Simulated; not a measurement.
Reaction (ligand exchange at a B–C bond): `BC(F)Br` + `N[AsH2]` → `B[AsH]N` + `FCBr`

Calculated with an electronic-structure code (gas phase, PBE0-D4/def2-TZVP geometries, no zero-point term in ΔE). CBS: MP2 limit from def2 TZ/QZ plus the TZ coupled-cluster correction, frozen cores. DFT in def2-TZVPP. For As, Br outer-core shells are correlated without core-valence functions, which leaves a few kJ/mol of doubt a bond. Scalar relativity is left out up to krypton. One conformer a species, not always the lowest. Close contacts that the SMILES don't draw, and that count in the energies: Br···B 2.28 Å in `BC(F)Br`.

`BC(F)Br`:

Z-matrix (Å, degrees):
```
B
Br 1 2.276
C 1 1.547 2 61.6
H 1 1.191 2 105.4 3 113.8
H 1 1.191 2 107.7 3 -112.9
F 3 1.333 1 121.4 2 -106.2
H 3 1.088 1 124.6 2 97.7
```

`N[AsH2]`:

```xyz
6

N     0.204   -0.731   -0.583
As    0.374    0.987    0.091
H    -0.458   -1.315   -0.092
H    -0.046   -0.704   -1.562
H     0.943    0.560    1.438
H    -1.016    1.204    0.708
```

`B[AsH]N`:

Cartesian coordinates in Å:
```
B 0.704 0.233 1.281
As 0.611 0.362 -0.685
N -1.069 -0.227 -1.204
H -0.261 0.418 1.961
H 1.783 0.117 1.780
H 1.430 -0.870 -1.023
H -1.566 0.512 -1.682
H -1.633 -0.546 -0.428
```

`FCBr`:

```xyz
5

F    -0.587    1.064   -0.645
C     0.038    0.130    0.106
Br   -0.115   -1.617   -0.711
H     1.100    0.358    0.168
H    -0.437    0.065    1.083
```

CCSD(T)/CBS gives +0.04 eV.

Task: Another level gave +0.25 eV. Which?
A. ωB97M-V/def2-TZVPP
B. CCSD(T)/def2-TZVPP
C. LDA (SPW92)/def2-TZVPP
D. HF/def2-TZVPP

Result: C. LDA (SPW92) 0.25, CCSD(T)/def2-TZVPP 0.05, ωB97M-V 0.13, HF/def2-TZVPP -0.10 eV.

Largest T1 diagnostic among the species: 0.014.

In def2-TZVPP, CCSD(T) changes the Hartree–Fock value by +0.16 eV (the triples alone add +0.04 eV) and MP2 changes it by +0.17 eV. From PBE to PBE0 (25 % exact exchange), in def2-TZVPP and without D4, ΔE moves by −0.04 eV. Leaving LDA and LC-ωPBE aside and taking each functional with its dispersion term where it has one, the values, not all of them listed here, spread over 0.12 eV, from BHLYP-D4 to PBE-D4. LDA lies +0.10 eV from PBE without D4.

CCSD(T)/CBS has its own doubt, a few kJ/mol and more with outer-core shells, so smaller differences from it don't rank the levels.

Wall-clock times of runs on species here (5 to 8 atoms): PBE-D4/def2-TZVPP single point (4 runs), 0.8 to 2.9 s each; BHLYP-D4/def2-TZVPP single point (4 runs), 0.85 to 3.3 s each; LC-wPBE/def2-TZVPP single point (3 runs), 1.8 to 3 s each; wB97M-V/def2-TZVPP single point (4 runs), 2.9 to 13 s each; PBE0-D4/def2-TZVP relaxation (4 runs), 6.5 to 39 s each; PBE0-D4/def2-TZVP vibrational analysis (4 runs), 14 s to 2 min each. They ran on 2 threads of various Arm Neoverse and Intel Xeon processors (where recorded). Some hosts were shared with other jobs. The program was a development build.
